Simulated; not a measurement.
Values are calculated unless marked as measured or tabulated.
Removal energies from the radon ion Rn6+, [Hg], by Delta-SCF beside the eigenvalue of the level emptied. Level of theory: Dirac Kohn-Sham, relativistic LDA (MacDonald-Vosko exchange, VWN5 correlation), spin-unpolarised, spherical densities, finite nucleus; Fermi nuclear charge, rms radius of each element as measured or else 0.836 A^(1/3) + 0.57 fm (a radial shooting solver on a logarithmic mesh with Libxc functionals). Sub-shells are occupied by j as written (lower j first in brackets).

removed from	final configuration	Delta-SCF (eV)	-eigenvalue (eV)
6s1/2	[Xe] 4f14 5d10 6s1	92.039	85.449
5d5/2	[Xe] 4f14 5d(3/2: 4, 5/2: 5) 6s2	123.40	113.72
5d3/2	[Xe] 4f14 5d(3/2: 3, 5/2: 6) 6s2	128.19	118.31
5p3/2	[Kr] 4d10 4f14 5s2 5p(1/2: 2, 3/2: 3) 5d10 6s2	199.77	188.82

Cost: 5 timed runs behind this needed 0.13 s of wall time each, on one thread (processor not recorded).
